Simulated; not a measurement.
One change: `CC[CH2][AlH][F]` becomes `CCCCS`.

PBE0-D4/def2-TZVP geometries, multiplicity 1. Each molecule was computed in one conformer, which needn't be the lowest.

```csv
property,`CC[CH2][AlH][F]`
LUMO energy (PBE/def2-TZVPP) / eV,-1.63
LUMO energy (B3LYP/def2-TZVPP) / eV,-1.10
size of the dipole moment (ωB97M-V/def2-TZVPP) / D,1.84
LUMO energy (ωB97M-V/def2-TZVPP) / eV,0.68
HOMO energy (PBE0/def2-TZVPP) / eV,-7.81
LUMO energy (PBE0/def2-TZVPP) / eV,-0.86
```

Q: Give the same properties after the change, and the shifts. (An estimate is asked.)

A: the program gave:
| property | `CCCCS` | shift |
| --- | --- | --- |
| LUMO energy (PBE/def2-TZVPP) / eV | -0.38 | 1.25 |
| LUMO energy (B3LYP/def2-TZVPP) / eV | 0.24 | 1.34 |
| size of the dipole moment (ωB97M-V/def2-TZVPP) / D | 1.71 | -0.13 |
| LUMO energy (ωB97M-V/def2-TZVPP) / eV | 2.22 | 1.54 |
| HOMO energy (PBE0/def2-TZVPP) / eV | -6.71 | 1.10 |
| LUMO energy (PBE0/def2-TZVPP) / eV | 0.54 | 1.40 |

With PBE0 the HOMO rises by 1.10 eV and the LUMO rises by 1.40 eV, so the gap widens by about 0.30 eV. PBE moves the HOMO by 1.09 eV and ωB97M-V by 1.06 eV. Dipoles are sizes alone; their direction can turn.

B3LYP here is the variant with VWN-RPA as its local correlation; programs differ in this.

Positive LUMOs are unbound, so they and the gaps depend on the basis.

Wall-clock times of runs on species here (13 to 15 atoms): PBE0-D4/def2-TZVPP single point (2 runs), 3.2 to 4.6 s each; B97M-V/def2-TZVPP single point, 15 s; wB97M-V/def2-TZVPP single point (2 runs), 13 to 18 s each; PBE0-D4/def2-TZVP relaxation (2 runs), 26 s to 2.1 min each; PBE0-D4/def2-TZVP vibrational analysis, 4.7 min. They ran on 4 threads of Arm Neoverse V1. The hosts were shared, and the program was a development build.
